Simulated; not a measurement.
One start relaxed at several levels (unnamed code in def2-TZVP; correlated levels with the program's default frozen cores; the program runs unrestricted): [BO]+, multiplicity 3.

```xyz
2

B      0.0491    -0.0485    -0.5609
O     -0.0491     0.0485     0.5609
```
Charge +1, spin multiplicity 3.

CCSD(T) started from a stationary point reached with PBE0/def2-TZVP. Bonds are judged by distance (1.2 times the sum of covalent radii, 1.32 for bridging hydrogen, 1.5 where pieces are held stiffly; atoms across a flat four-ring of two O, N, S or halogen bridges, and doubly bridged s-block atoms, are not joined).

The multiplicity alone is fixed; the levels may sit in different spatial states.

| level | first stationary point | lowering from it (kcal/mol) | final structure | point group | B–O bonds (Å) | lowest mode (cm⁻¹) | rough cost (core-s, shared machine) |
|---|---|---|---|---|---|---|---|
| PBE | minimum | 0.0 | same bonds | C∞v | 1.319 | 1432 | 10 |
| r2SCAN | minimum | 0.0 | same bonds | C∞v | 1.309 | 1478 | 20 |
| B3LYP (VWN5) | minimum | 0.0 | same bonds | C∞v | 1.307 | 1479 | 10 |
| PBE0 | minimum | 0.0 | same bonds | C∞v | 1.304 | 1503 | 9 |
| CCSD(T) | minimum | 0.0 | same bonds | C∞v | ? | ? | 100 (from a pre-relaxed start) |

### Question
Estimate the withheld CCSD(T) entries.

### Answer

- CCSD(T), B–O bonds (Å): 1.314
- CCSD(T), lowest mode (cm⁻¹): 1463

PBE: At this level the state lies 15.0 kcal/mol above the end found at multiplicity 1.
PBE, r2SCAN, B3LYP (VWN5), PBE0: At the end point <S²> = 2.00.
r2SCAN: At this level the state lies 3.55 kcal/mol above the end found at multiplicity 1, a state with doubts of its own.
B3LYP (VWN5): At this level the state lies 7.05 kcal/mol above the end found at multiplicity 1.
PBE0: At this level the state lies 4.05 kcal/mol above the end found at multiplicity 1.
CCSD(T): There is no multiplicity 1 result at this level, so the order of singlet and triplet is not settled here.
CCSD(T): At the end point <S²> of the reference = 2.01.
